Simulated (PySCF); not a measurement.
The PySCF input:
```python
from pyscf import gto, scf, mp

mol = gto.Mole()
mol.atom = '''
    C    -0.71168148    1.23351100   -1.07636252
    Si    1.07543037    1.43687106   -0.47476721
    C     1.87943260   -0.28895713   -0.16239899
    Si    0.75114891   -1.44239867    0.89544079
    C    -1.01445039   -1.45475052    0.20294709
    Si   -1.90909574    0.26137304    0.09741523
    H    -0.72855834    0.76450007   -2.05941756
    H    -1.19188360    2.20351012   -1.19113742
    H     1.87332515    1.92538266   -1.61317056
    H     1.13006559    2.22518524    0.75334844
    H     2.08858443   -0.76717264   -1.11779216
    H     2.83828187   -0.16102186    0.33336312
    H     1.34542763   -2.76177822    0.61738993
    H     0.76760630   -0.99306247    2.28487176
    H    -1.67107591   -2.05120094    0.83362568
    H    -1.03076586   -1.91877697   -0.78248000
    H    -1.95484625    0.89334961    1.41458385
    H    -3.23073498    0.12042935   -0.51154193
'''
mol.basis = 'sto-3g'
mol.charge = 1
mol.spin = 1
mol.verbose = 4
mol.build()

mf = scf.UHF(mol)
mf.kernel()

pt = mp.MP2(mf, frozen=18)
pt.kernel()
print('E(MP2) = %.10f' % pt.e_tot)
```

Problem. What does this run give for the total energy, SCF-reference <S^2>, SCF-reference HOMO energy, number of basis functions, nuclear repulsion energy, SCF-reference Mulliken (on the basis functions themselves) charges in atom order?

Solution. 
| Item | Value |
|---|---|
| total energy | -976.1141 Eh |
| SCF-reference <S^2> | 0.763 |
| SCF-reference HOMO energy | -13.58 eV |
| number of basis functions | 54 |
| nuclear repulsion energy | 443.4606 Eh |
| SCF-reference Mulliken (on the basis functions themselves) charges in atom order | C1 -0.46, Si2 0.80, C3 -0.38, Si4 0.80, C5 -0.46, Si6 0.74, H7 0.06, H8 0.08, H9 -0.06, H10 -0.09, H11 0.12, H12 0.12, H13 -0.06, H14 -0.09, H15 0.08, H16 0.06, H17 -0.14, H18 -0.12 |

These values belong to the state on which the SCF converged, which isn't shown to be the lowest.
